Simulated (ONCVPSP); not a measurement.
# PBE ONCV dataset for terbium, fully relativistic all-electron reference.

Tb (Z = 65), optimised norm-conserving Vanderbilt (ONCV), made with ONCVPSP 4.0.1 (PBE, fully relativistic). Core [Kr], reference 4d10 4f9 5s2 5p6 6s2. Waves: 5s+6s: rc 2.20 bohr, ncon 4, nbas 6, qcut 4.1 1/bohr, 2 projectors; 5p: rc 1.45 bohr, ncon 4, nbas 7, qcut 6.9 1/bohr, 2 projectors, debl 3.2 Ha; 4d: rc 1.05 bohr, ncon 4, nbas 8, qcut 12 1/bohr, 1 projector; 4f: rc 1.20 bohr, ncon 4, nbas 9, qcut 11.9 1/bohr, 1 projector. Local part: polynomial inside 0.80 bohr (lpopt 3, dvloc0 0 Ha). Core correction: none.

Open shells are filled in proportion to 2j + 1.

All-electron outer shells of the reference configuration (PBE, scalar-relativistic, ld1.x):

```csv
shell,level (eV),outermost node (bohr),outermost maximum (bohr)
4d,-146.92,0.26,0.55
5s,-47.48,0.64,1.18
5p,-24.83,0.69,1.35
6s,-3.70,1.60,3.54
4f,-3.03,–,0.56
```

Task: Does this generation succeed?

Result: No. ONCVPSP 4.0.1 stopped with "test_data: must have ncon+3 <= nbas <= ncon+5, l= 0": the input breaks a rule of the program on the basis size: nbas must lie between ncon + 3 and ncon + 5.

The ONCVPSP run behind this lasted 0.01 s of wall time on one thread (processor not recorded).
